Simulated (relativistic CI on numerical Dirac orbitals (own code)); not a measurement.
**Inner-shell lines of Db⁷⁶⁺**

Computed by Dirac-Coulomb-Breit CI, KLI orbitals optimised for each configuration, a model potential for QED, valence Slater integrals scaled by 0.85 (own radial code, finite nucleus).

Configuration list (outside the closed core [Ar]): 3d10.4s, 3d9.4s.4p, 3d9.4s.4f, 3d9.4s.5p, 3d9.4p2, 3d10.4p, 3d9.4p.4f. Levels of other configurations are missing.

The table holds the strongest lines. The upper levels have an inner-shell vacancy. Auger decay, open to those above the ionisation limit, is not computed, and radiative decays to configurations outside the model are missing too. Absolute energies can be off by a few tenths of a per cent, and at this charge the scaling can make term splittings too narrow, so close lines can change order. LS names give the leading component, which can be well under half, for lower levels too. Brackets number the levels in order of energy.

| λ (Å) | Upper | Lower | A (s⁻¹) | gA (s⁻¹) |
| --- | --- | --- | --- | --- |
| 3.0652 | 3d9.4s.4p 2P°_3/2 [11] | 3d10.4s 2S_1/2 [1] | 4.83e+13 | 1.93e+14 |
| 3.06439 | 3d9.4s.4p 4D°_1/2 [12] | 3d10.4s 2S_1/2 [1] | 5.69e+13 | 1.14e+14 |
| 3.06416 | 3d9.4p2 4F_5/2 [39] | 3d10.4p 2P°_3/2 [3] | 2.21e+13 | 1.32e+14 |
| 3.06091 | 3d9.4p2 2D_3/2 [13] | 3d10.4p 2P°_1/2 [2] | 4.32e+13 | 1.73e+14 |
| 3.05951 | 3d9.4p2 2P_1/2 [41] | 3d10.4p 2P°_3/2 [3] | 5.78e+13 | 1.16e+14 |
| 3.05757 | 3d9.4p2 2F_5/2 [42] | 3d10.4p 2P°_3/2 [3] | 3.56e+13 | 2.14e+14 |
| 3.05668 | 3d9.4p2 2D_3/2 [43] | 3d10.4p 2P°_3/2 [3] | 5.88e+13 | 2.35e+14 |
| 2.84359 | 3d9.4s.4p 2D°_3/2 [16] | 3d10.4s 2S_1/2 [1] | 2.61e+13 | 1.04e+14 |
| 2.84258 | 3d9.4s.4p 2P°_1/2 [18] | 3d10.4s 2S_1/2 [1] | 6.03e+13 | 1.21e+14 |
| 2.83845 | 3d9.4p2 2D_3/2 [23] | 3d10.4p 2P°_1/2 [2] | 2.15e+13 | 8.61e+13 |
| 2.83475 | 3d9.4p2 2P_3/2 [26] | 3d10.4p 2P°_1/2 [2] | 4.00e+13 | 1.60e+14 |
| 2.83419 | 3d9.4p2 2P_1/2 [27] | 3d10.4p 2P°_1/2 [2] | 5.93e+13 | 1.19e+14 |
| 2.83101 | 3d9.4p2 2D_5/2 [81] | 3d10.4p 2P°_3/2 [3] | 5.46e+13 | 3.28e+14 |
| 2.8303 | 3d9.4p2 2P_3/2 [82] | 3d10.4p 2P°_3/2 [3] | 4.41e+13 | 1.76e+14 |
| 2.8291 | 3d9.4s.4p 2P°_3/2 [20] | 3d10.4s 2S_1/2 [1] | 3.48e+13 | 1.39e+14 |
| 2.43326 | 3d9.4p.4f 2P_1/2 [94] | 3d10.4p 2P°_1/2 [2] | 1.59e+15 | 3.17e+15 |
| 2.43264 | 3d9.4p.4f 2D_3/2 [95] | 3d10.4p 2P°_1/2 [2] | 1.54e+15 | 6.17e+15 |
| 2.43227 | 3d9.4s.4f 2P°_3/2 [65] | 3d10.4s 2S_1/2 [1] | 1.57e+15 | 6.28e+15 |
| 2.43176 | 3d9.4s.4f 2P°_1/2 [66] | 3d10.4s 2S_1/2 [1] | 1.55e+15 | 3.10e+15 |
| 2.4314 | 3d9.4p.4f 2P_3/2 [173] | 3d10.4p 2P°_3/2 [3] | 1.56e+15 | 6.25e+15 |
| 2.43124 | 3d9.4p.4f 2D_5/2 [174] | 3d10.4p 2P°_3/2 [3] | 1.54e+15 | 9.25e+15 |
| 2.42956 | 3d9.4p.4f 2S_1/2 [175] | 3d10.4p 2P°_3/2 [3] | 1.59e+15 | 3.17e+15 |
| 2.29828 | 3d9.4p.4f 2D_3/2 [118] | 3d10.4p 2P°_1/2 [2] | 1.12e+15 | 4.49e+15 |
| 2.29812 | 3d9.4p2 4P_1/2 [119] | 3d10.4p 2P°_1/2 [2] | 6.35e+14 | 1.27e+15 |
| 2.29705 | 3d9.4p2 2D_3/2 [120] | 3d10.4p 2P°_1/2 [2] | 6.48e+14 | 2.59e+15 |
| 2.29664 | 3d9.4s.4f 2P°_1/2 [102] | 3d10.4s 2S_1/2 [1] | 1.79e+15 | 3.58e+15 |
| 2.29625 | 3d9.4s.4f 2P°_3/2 [103] | 3d10.4s 2S_1/2 [1] | 1.61e+15 | 6.43e+15 |
| 2.29583 | 3d9.4p.4f 2P_3/2 [188] | 3d10.4p 2P°_3/2 [3] | 1.76e+15 | 7.06e+15 |
| 2.29528 | 3d9.4p.4f 2D_5/2 [189] | 3d10.4p 2P°_3/2 [3] | 1.46e+15 | 8.76e+15 |
| 2.29443 | 3d9.4p.4f 2P_1/2 [124] | 3d10.4p 2P°_1/2 [2] | 1.17e+15 | 2.34e+15 |
| 2.29419 | 3d9.4p.4f 2S_1/2 [190] | 3d10.4p 2P°_3/2 [3] | 1.82e+15 | 3.63e+15 |
| 2.29161 | 3d9.4p.4f 2D_5/2 [194] | 3d10.4p 2P°_3/2 [3] | 1.99e+14 | 1.20e+15 |
| 2.29091 | 3d9.4s.4f 2P°_3/2 [106] | 3d10.4s 2S_1/2 [1] | 1.76e+14 | 7.04e+14 |
| 2.28901 | 3d9.4p.4f 2D_5/2 [199] | 3d10.4p 2P°_3/2 [3] | 9.13e+13 | 5.48e+14 |
| 1.86081 | 3d9.4s.5p 2P°_3/2 [222] | 3d10.4s 2S_1/2 [1] | 2.32e+13 | 9.27e+13 |

Timing: the calculation behind this needed 0.59 s of wall time on one thread (processor not recorded).
